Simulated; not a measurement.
The same atomization along the group Al, Ga, In.

Gas-phase electronic energies from the program, PBE0-D4/def2-TZVP geometries. CBS: MP2 limit from def2 TZ/QZ plus the TZ coupled-cluster correction, frozen cores. This one scheme is used for every species, atoms too. DFT in def2-TZVPP. B3LYP here is the variant with VWN-RPA as its local correlation; programs differ in this. No spin–orbit coupling; open shells (•) take unrestricted orbitals. Spin–orbit coupling would lower the free atoms: a little for Al, C; clearly for Ga; strongly for In. def2 core potentials past Kr. Bonds to Ga, In are less sure, by a few kJ/mol each and by 10 to 20 or more in all where they break to atoms, as the def2 sets lack core-valence functions. Scalar relativity is left out up to krypton. Each species was taken in one conformer, which may not be the lowest.

```
                                             reaction  CCSD(T)/CBS(def2) (kcal/mol)
`C=C[CH2][Al]([CH2]C=C)[CH2]C=C` → 9 C• + 15 H• + Al•                             ?
`C=C[CH2][Ga]([CH2]C=C)[CH2]C=C` → 9 C• + 15 H• + Ga•                        2434.5
`C=C[CH2][In]([CH2]C=C)[CH2]C=C` → 9 C• + 15 H• + In•                        2406.4
```

Task: Fill in the missing values. (Estimate.)

Result: Computed: `C=C[CH2][Al]([CH2]C=C)[CH2]C=C` → 9 C• + 15 H• + Al•: +2454.1 kcal/mol.

Largest T1 diagnostic: 0.018, for Al•.

For atomizations the MP2-based limit and the directly extrapolated one differ by several kJ/mol either way, and by 10 to 25 for some Ge, Se and Sn compounds, so smaller differences from it don't rank the levels.

Wall-clock times of runs on species here (25 atoms): PBE0-D4/def2-TZVPP single point (3 runs), 2.7 to 3.1 s each; PBE0-D4/def2-TZVP relaxation (3 runs), 38 s to 2.3 min each; CCSD(T)/def2-TZVPP single point (3 runs), 45 s to 2 min each. They ran on one NVIDIA H100 GPU, with 4 threads of AMD EPYC 7R13. The hosts and some GPUs were shared, and the program was a development build.
